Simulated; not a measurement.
Relaxation of C3H8Ga2 (drawn as [CH3][Ga]([CH3])[C][GaH2]). Method: PBE0/def2-TZVP, restricted.

Input:
```yaml
crystal:
  periodic: [false, false, false]
  atoms:
    - { symbol: Ga, position_ang: [2.6129, -1.3163, -0.28] }
    - { symbol: C, position_ang: [-0.5546, 2.1937, -0.0263] }
    - { symbol: C, position_ang: [-1.5816, -1.0876, 0.1856] }
    - { symbol: Ga, position_ang: [-0.1879, 0.2347, -0.0201] }
    - { symbol: C, position_ang: [1.5977, -0.2762, 1.1354] }
    - { symbol: H, position_ang: [2.0266, -2.7067, -0.5917] }
    - { symbol: H, position_ang: [3.6512, -0.6013, -1.0139] }
    - { symbol: H, position_ang: [0.1017, 2.7491, 0.6616] }
    - { symbol: H, position_ang: [-1.6107, 2.353, 0.3003] }
    - { symbol: H, position_ang: [-0.3705, 2.6387, -1.031] }
    - { symbol: H, position_ang: [-1.8491, -1.5296, -0.8122] }
    - { symbol: H, position_ang: [-1.3365, -1.9796, 0.8106] }
    - { symbol: H, position_ang: [-2.4993, -0.6718, 0.6816] }
basis:
  gaussian: { orbitals: def2-TZVP }
hamiltonian:
  xc: pbe0
magnetization:
  spin_polarized: false
relax:
  f_tol: 0.004
  max_steps: 150
  escape_saddle: false
```

Output:

```
[...]
the calculation of the forces begins
reference -107977.06972342 eV, -3968.0841228490 hartree; 44, 44 occupied and 193, 193 virtual orbitals, 1718 factors
relax step  43: F+E_penalty+E_count = -107977.06968334 eV  Δ(F+E_penalty+E_count) = -9.735e-6 eV  max|allowed force component| = 4.229e-3 eV/Å  Δτ_max = 0.0179 Å  (35 SCF iters, accepted)
these checks for a lower state are left out or cut short: starts, cluster_reference, orbital_swaps, neighbouring_geometries, increment
integrals: 0.22 GiB planned
1718 factors; their error is unknown
mean field: 1.87 GiB planned
mean field -107977.06968825 eV, -3968.0841215568 hartree, gradient 9.9e-6 eV, S^2 0.000000; 0 other end points of the search recorded, 0 dependent functions left out
the calculation of the forces begins
reference -107977.06972834 eV, -3968.0841230298 hartree; 44, 44 occupied and 193, 193 virtual orbitals, 1718 factors
relax step  44: F+E_penalty+E_count = -107977.06968825 eV  Δ(F+E_penalty+E_count) = -4.916e-6 eV  max|allowed force component| = 2.872e-3 eV/Å  Δτ_max = 0.0055 Å  (35 SCF iters, accepted)
these checks for a lower state are left out or cut short: starts, cluster_reference, orbital_swaps, neighbouring_geometries, increment
integrals: 0.22 GiB planned
1718 factors; their error is unknown
mean field: 1.87 GiB planned
mean field -107977.06969324 eV, -3968.0841217402 hartree, gradient 1.0e-5 eV, S^2 0.000000; 0 other end points of the search recorded, 0 dependent functions left out
the calculation of the forces begins
reference -107977.06973333 eV, -3968.0841232133 hartree; 44, 44 occupied and 193, 193 virtual orbitals, 1718 factors
relax step  45: F+E_penalty+E_count = -107977.06969324 eV  Δ(F+E_penalty+E_count) = -4.990e-6 eV  max|allowed force component| = 2.115e-3 eV/Å  Δτ_max = 0.0068 Å  (36 SCF iters, accepted)
these checks for a lower state are left out or cut short: starts, cluster_reference, orbital_swaps, neighbouring_geometries, increment
integrals: 0.22 GiB planned
1718 factors; their error is unknown
mean field: 1.87 GiB planned
mean field -107977.06969638 eV, -3968.0841218554 hartree, gradient 1.1e-5 eV, S^2 0.000000; 0 other end points of the search recorded, 0 dependent functions left out
the calculation of the forces begins
reference -107977.06973647 eV, -3968.0841233286 hartree; 44, 44 occupied and 193, 193 virtual orbitals, 1718 factors
relax step  46: F+E_penalty+E_count = -107977.06969638 eV  Δ(F+E_penalty+E_count) = -3.135e-6 eV  max|allowed force component| = 2.148e-3 eV/Å  Δτ_max = 0.0049 Å  (37 SCF iters, accepted)
these checks for a lower state are left out or cut short: starts, cluster_reference, orbital_swaps, neighbouring_geometries, increment
integrals: 0.22 GiB planned
1718 factors; their error is unknown
mean field: 1.87 GiB planned
mean field -107977.06970104 eV, -3968.0841220267 hartree, gradient 1.1e-5 eV, S^2 0.000000; 0 other end points of the search recorded, 0 dependent functions left out
the calculation of the forces begins
reference -107977.06974113 eV, -3968.0841235001 hartree; 44, 44 occupied and 193, 193 virtual orbitals, 1718 factors
relax step  47: F+E_penalty+E_count = -107977.06970104 eV  Δ(F+E_penalty+E_count) = -4.662e-6 eV  max|allowed force component| = 4.511e-3 eV/Å  Δτ_max = 0.0069 Å  (35 SCF iters, accepted)
these checks for a lower state are left out or cut short: starts, cluster_reference, orbital_swaps, neighbouring_geometries, increment
integrals: 0.22 GiB planned
1718 factors; their error is unknown
mean field: 1.87 GiB planned
mean field evaluation 352: about -107977.0697 eV, gradient 1.1e-4 eV
mean field -107977.06970486 eV, -3968.0841221670 hartree, gradient 1.0e-5 eV, S^2 0.000000; 0 other end points of the search recorded, 0 dependent functions left out
the calculation of the forces begins
reference -107977.06974495 eV, -3968.0841236405 hartree; 44, 44 occupied and 193, 193 virtual orbitals, 1718 factors
relax step  48: F+E_penalty+E_count = -107977.06970486 eV  Δ(F+E_penalty+E_count) = -3.817e-6 eV  max|allowed force component| = 6.619e-3 eV/Å  Δτ_max = 0.0072 Å  (35 SCF iters, accepted)
these checks for a lower state are left out or cut short: starts, cluster_reference, orbital_swaps, neighbouring_geometries, increment
integrals: 0.22 GiB planned
1718 factors; their error is unknown
mean field: 1.87 GiB planned
mean field -107977.06971068 eV, -3968.0841223808 hartree, gradient 1.1e-5 eV, S^2 0.000000; 0 other end points of the search recorded, 0 dependent functions left out
the calculation of the forces begins
reference -107977.06975077 eV, -3968.0841238543 hartree; 44, 44 occupied and 193, 193 virtual orbitals, 1718 factors
relax step  49: F+E_penalty+E_count = -107977.06971068 eV  Δ(F+E_penalty+E_count) = -5.819e-6 eV  max|allowed force component| = 5.954e-3 eV/Å  Δτ_max = 0.0040 Å  (37 SCF iters, accepted)
these checks for a lower state are left out or cut short: starts, cluster_reference, orbital_swaps, neighbouring_geometries, increment
integrals: 0.22 GiB planned
1718 factors; their error is unknown
mean field: 1.87 GiB planned
mean field -107977.06971352 eV, -3968.0841224853 hartree, gradient 1.0e-5 eV, S^2 0.000000; 0 other end points of the search recorded, 0 dependent functions left out
the calculation of the forces begins
reference -107977.06975361 eV, -3968.0841239587 hartree; 44, 44 occupied and 193, 193 virtual orbitals, 1718 factors
relax step  50: F+E_penalty+E_count = -107977.06971352 eV  Δ(F+E_penalty+E_count) = -2.842e-6 eV  max|allowed force component| = 4.214e-3 eV/Å  Δτ_max = 0.0085 Å  (36 SCF iters, accepted)
these checks for a lower state are left out or cut short: starts, cluster_reference, orbital_swaps, neighbouring_geometries, increment
integrals: 0.22 GiB planned
1718 factors; their error is unknown
mean field: 1.87 GiB planned
mean field -107977.06971318 eV, -3968.0841224729 hartree, gradient 1.1e-5 eV, S^2 0.000000; 0 other end points of the search recorded, 0 dependent functions left out
the calculation of the forces begins
reference -107977.06975327 eV, -3968.0841239461 hartree; 44, 44 occupied and 193, 193 virtual orbitals, 1718 factors
relax step  51: F+E_penalty+E_count = -107977.06971318 eV  Δ(F+E_penalty+E_count) = +3.362e-7 eV  max|allowed force component| = 4.386e-3 eV/Å  Δτ_max = 0.0058 Å  (36 SCF iters, rejected (line search))
these checks for a lower state are left out or cut short: starts, cluster_reference, orbital_swaps, neighbouring_geometries, increment
integrals: 0.22 GiB planned
1718 factors; their error is unknown
mean field: 1.87 GiB planned
mean field -107977.06971557 eV, -3968.0841225605 hartree, gradient 1.1e-5 eV, S^2 0.000000; 0 other end points of the search recorded, 0 dependent functions left out
the calculation of the forces begins
reference -107977.06975566 eV, -3968.0841240338 hartree; 44, 44 occupied and 193, 193 virtual orbitals, 1718 factors
relax step  52: F+E_penalty+E_count = -107977.06971557 eV  Δ(F+E_penalty+E_count) = -2.046e-6 eV  max|allowed force component| = 1.255e-3 eV/Å  Δτ_max = 0.0028 Å  (37 SCF iters, accepted)
integrals: 0.22 GiB planned
1718 factors; their error is unknown
mean field: 1.87 GiB planned
mean field evaluation 384: about -107976.7064 eV, gradient 3.3e-1 eV
mean field -107977.06971557 eV, -3968.0841225605 hartree, gradient 2.2e-5 eV, S^2 0.000000; 1 other end points of the search recorded, 0 dependent functions left out
the calculation of the forces begins
reference -107977.06975566 eV, -3968.0841240337 hartree; 44, 44 occupied and 193, 193 virtual orbitals, 1718 factors
Total energy: -107977.06975566 eV, -3968.0841240337 hartree
Atom 0 at     3.001123    -1.359393    -0.234608 Å, force    -0.000842     0.000182     0.000431 eV/Å
Atom 1 at    -0.564148     2.151815    -0.019034 Å, force    -0.001035     0.001255    -0.000046 eV/Å
Atom 2 at    -1.975454    -1.001526     0.217450 Å, force    -0.000499     0.000315    -0.000448 eV/Å
Atom 3 at    -0.407099     0.184030     0.032748 Å, force     0.000642    -0.000582    -0.000057 eV/Å
Atom 4 at     1.305237    -0.591755    -0.099065 Å, force     0.000970     0.000241    -0.000271 eV/Å
Atom 5 at     3.113296    -2.916276    -0.193634 Å, force     0.000018    -0.000121    -0.000060 eV/Å
Atom 6 at     4.232180    -0.410206    -0.382146 Å, force    -0.000100     0.000017    -0.000090 eV/Å
Atom 7 at     0.401484     2.643980    -0.127044 Å, force    -0.000427    -0.000595    -0.000053 eV/Å
Atom 8 at    -1.037707     2.500106     0.901708 Å, force     0.000354    -0.000350    -0.000845 eV/Å
Atom 9 at    -1.204174     2.440723    -0.855828 Å, force     0.000774    -0.000348     0.000960 eV/Å
Atom 10 at    -2.658175    -0.828790    -0.617637 Å, force     0.000066    -0.000076     0.000439 eV/Å
Atom 11 at    -1.700952    -2.055375     0.236314 Å, force     0.000219     0.000178    -0.000133 eV/Å
Atom 12 at    -2.505713    -0.757232     1.140676 Å, force    -0.000141    -0.000115     0.000174 eV/Å
Dipole moment:    -0.244416     0.110630     0.018344 e Å
```

Vibrations at the relaxed geometry, end of the output:

```
Atom 5 at     3.113296    -2.916276    -0.193634 Å, force    -0.000037    -0.000136    -0.000141 eV/Å
Atom 6 at     4.232180    -0.410206    -0.382146 Å, force    -0.000135     0.000065    -0.000159 eV/Å
Atom 7 at     0.401484     2.643980    -0.127044 Å, force    -0.000408    -0.000565    -0.000031 eV/Å
Atom 8 at    -1.037707     2.500106     0.901708 Å, force     0.000362    -0.000355    -0.000845 eV/Å
Atom 9 at    -1.204174     2.440723    -0.855828 Å, force     0.000783    -0.000332     0.000946 eV/Å
Atom 10 at    -2.658175    -0.828790    -0.617637 Å, force     0.000069    -0.000102     0.000450 eV/Å
Atom 11 at    -1.700951    -2.055375     0.236314 Å, force     0.000225     0.000181    -0.000105 eV/Å
Atom 12 at    -2.505713    -0.757232     1.140676 Å, force    -0.000143    -0.000120     0.000167 eV/Å
Dipole moment:    -0.244420     0.110631     0.018344 e Å
Vibrations: 32.81 37.59 51.98 61.93 132.67 155.70 169.92 244.22 254.43 458.67 544.54 556.33 579.70 676.60 679.81 703.51 724.82 787.13 931.77 1211.03 1211.97 1441.71 1447.22 1447.57 1457.28 1980.90 1983.03 3056.30 3056.59 3137.28 3137.85 3164.42 3164.61 cm⁻¹, zero-point energy 2.397971 eV
```

Outcome: the intended bonds are there; minimum. The multiplicity was held at 1; other spin states were not compared, and one may lie lower. Another start of this set ends 306.6 kJ/mol lower at this level ([CH2]1[CH2][GaH][CH2][GaH]1; C1). Bonds are judged by distance (1.2 times the sum of covalent radii, 1.32 for bridging hydrogen, 1.5 where pieces are held stiffly; atoms across a flat four-ring of two O, N, S or halogen bridges, and doubly bridged s-block atoms, are not joined).
